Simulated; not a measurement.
Born–Oppenheimer molecular dynamics of ClF$_{2}$HSi (5 atoms, charge 0, multiplicity 1). It starts at the highest image of a converged band. Of that band: Neighbouring images differ by up to 1.7 eV, so the band resolves the path poorly. A vibrational analysis at the climbing image gives one clearly imaginary mode, 983i cm⁻¹: a first-order saddle point.

These are results of RKS PBE0-D4/6-31G*, not measurements.

- ensemble: NVE (velocity Verlet)
- time step: 0.5 fs
- steps asked: 200
- starting velocities drawn for: 300 K
- seed: 10859

First frame:

```xyz
5
Properties=species:S:1:pos:R:3
Si -0.366 0.000 0.309
H 0.831 0.000 1.416
Cl 2.167 0.000 0.535
F -0.602 1.271 -0.624
F -0.602 -1.271 -0.624
```

(1) What does the run give?

(2) What happens to the structure?

(3) How do temperature and energy run in time?

Answers

(1) All steps were run.

```
steps done                                               : 200
time covered                                             : 100 fs
mean temperature over the second half                    : 1644 K
spread of the potential energy over the second half      : 16.0 meV per atom
mean potential energy of the second half above the start : -104.3 meV per atom
```

The conserved energy stayed within 0.31 meV per atom of its start (net change 0.045 meV per atom), so the integration is sound. The kinetic energy rose, since the run started high on the potential surface and went downhill. It ends in pieces (ClH + F2Si), so much of that is their flight and rotation, not heat. A run of 0.1 ps of so small a system gives no equilibrium averages. The orbitals stay closed-shell, which can raise the energy where a bond breaks towards radicals; this wasn't checked here.

(2) Between its relaxed ends the band would form H2–Cl3 and break Si1–H2, Si1–Cl3. These pairs go: H2–Cl3 1.60 → 1.37 Å, Si1–H2 1.63 → 4.02 Å, Si1–Cl3 2.54 → 3.96 Å. In the last frame they stand as after the step (other bonds may differ from the relaxed reactants and products). It ends as ClH + F2Si. Pairs count as bonded within 1.25 times the sum of covalent radii (0.12 Å more for H–H). The details hang on the random start.

(3) 
```
time (fs)  T (K)  potential energy less start (eV)  conserved less start (meV/atom)
        0    300                             0.000                             0.00
        3    248                             0.020                             0.03
        6    240                             0.023                             0.05
        9    390                            -0.035                             0.01
       12    430                            -0.051                            -0.06
       15    451                            -0.058                             0.07
       18    765                            -0.181                            -0.10
       21    704                            -0.156                             0.11
       24   1191                            -0.347                            -0.18
       27   1233                            -0.361                             0.21
       30   1644                            -0.522                            -0.23
       33   1441                            -0.442                             0.12
       36   1950                            -0.641                            -0.28
       39   1821                            -0.589                             0.16
       42   1875                            -0.611                            -0.13
       45   1599                            -0.503                             0.10
       48   1929                            -0.633                            -0.28
       51   1740                            -0.558                             0.02
       54   1642                            -0.521                            -0.04
       57   1484                            -0.459                             0.05
       60   1621                            -0.513                            -0.19
       63   1540                            -0.482                            -0.17
       66   1312                            -0.392                             0.06
       69   1410                            -0.431                            -0.04
       72   1427                            -0.437                             0.04
       75   1656                            -0.527                            -0.30
       78   1396                            -0.424                             0.12
       81   1738                            -0.559                            -0.18
       84   1616                            -0.509                             0.23
       87   1923                            -0.631                            -0.26
       90   1633                            -0.516                             0.13
       93   2034                            -0.674                            -0.28
       96   1832                            -0.593                             0.18
       99   1935                            -0.635                            -0.14
```

Time of the run: 7.9 min on 1 thread of Arm Neoverse V1, on a shared host, peak memory 0.13 GiB.
